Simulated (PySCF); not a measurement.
# RaS from Hartree–Fock to correlated methods

State: ¹Σ⁺ (singlet), closed shell. Set-up: Ra cc-pVTZ-X2C, S cc-pVTZ-DK; spin-free X2C with a Gaussian nucleus (PySCF 2.14). De refers to Ra + S in their high-spin ground configurations, without counterpoise correction. A positive dipole means Ra(−)S(+). Levels whose curve was spin-contaminated or gave no clean fit are not listed.

```json
{"Level": "RHF", "Re (Å)": "2.652", "ωe (cm⁻¹)": "356", "De (eV)": "1.59", "μ (D)": "-13.66"}
{"Level": "RHF-MP2", "Re (Å)": "2.617", "ωe (cm⁻¹)": "349", "De (eV)": "3.44", "μ (D)": "n/a"}
{"Level": "RHF-SCS-MP2", "Re (Å)": "2.627", "ωe (cm⁻¹)": "346", "De (eV)": "3.27", "μ (D)": "n/a"}
{"Level": "RHF-CCSD", "Re (Å)": "2.625", "ωe (cm⁻¹)": "350", "De (eV)": "3.02", "μ (D)": "n/a"}
{"Level": "RHF-CCSD(T)", "Re (Å)": "2.640", "ωe (cm⁻¹)": "334", "De (eV)": "3.25", "μ (D)": "n/a"}
{"Level": "PBE", "Re (Å)": "2.623", "ωe (cm⁻¹)": "337", "De (eV)": "3.94", "μ (D)": "-9.52"}
{"Level": "PBEsol", "Re (Å)": "2.604", "ωe (cm⁻¹)": "346", "De (eV)": "4.22", "μ (D)": "-9.46"}
{"Level": "TPSS", "Re (Å)": "2.623", "ωe (cm⁻¹)": "339", "De (eV)": "4.07", "μ (D)": "-9.96"}
{"Level": "r²SCAN", "Re (Å)": "2.608", "ωe (cm⁻¹)": "347", "De (eV)": "4.12", "μ (D)": "-10.31"}
{"Level": "B3LYP", "Re (Å)": "2.641", "ωe (cm⁻¹)": "336", "De (eV)": "3.41", "μ (D)": "-10.41"}
{"Level": "PBE0", "Re (Å)": "2.607", "ωe (cm⁻¹)": "354", "De (eV)": "3.70", "μ (D)": "-10.65"}
{"Level": "M06-2X", "Re (Å)": "2.624", "ωe (cm⁻¹)": "352", "De (eV)": "3.20", "μ (D)": "-11.67"}
```

(1) Which functional lies closest to RHF-CCSD(T) in De, which farthest, and by how much do they differ from it?

(2) What does second-order correlation do here, going from RHF to RHF-MP2?

(3) What does the triples do here, going from RHF-CCSD to RHF-CCSD(T)?

Correlated steps freeze 39 core orbitals. Spin–orbit coupling is left out, which matters for elements this heavy, above all for dissociation energies. Where the molecule has an RHF reference, its open-shell atoms are computed with UHF. The CCSD T1 diagnostic is raised, a sign that a single reference may not be enough here.

The whole job (state search and all levels along the bond) took about 36 min on 2 threads of Intel Xeon Platinum 8259CL @ 2.50GHz (shared host), peak memory 4.2 GiB.

## Answers

(1) Closest is M06-2X (-1.6 pm in Re, +5.4 % in ωe, -0.05 eV in De against RHF-CCSD(T) in the same basis), farthest PBEsol (-3.6 pm in Re, +3.6 % in ωe, +0.97 eV in De). CCSD(T) converges more slowly with the basis than the functionals do and binds too weakly in this one, so the order can change at the basis-set limit.

(2) RHF-MP2 less RHF: -3.5 pm in Re, -2.0 % in ωe, +1.85 eV in De. Correlation nearly always deepens the well. The bond shortens, as in weak, metallic or heavy-atom bonds, where dispersion and the correlation of outer-core electrons pull the atoms together.

(3) RHF-CCSD(T) less RHF-CCSD: +1.5 pm in Re, -4.6 % in ωe, +0.23 eV in De. Correlation nearly always deepens the well. The bond lengthens, as in strong covalent bonds, where excitations into antibonding orbitals dominate.
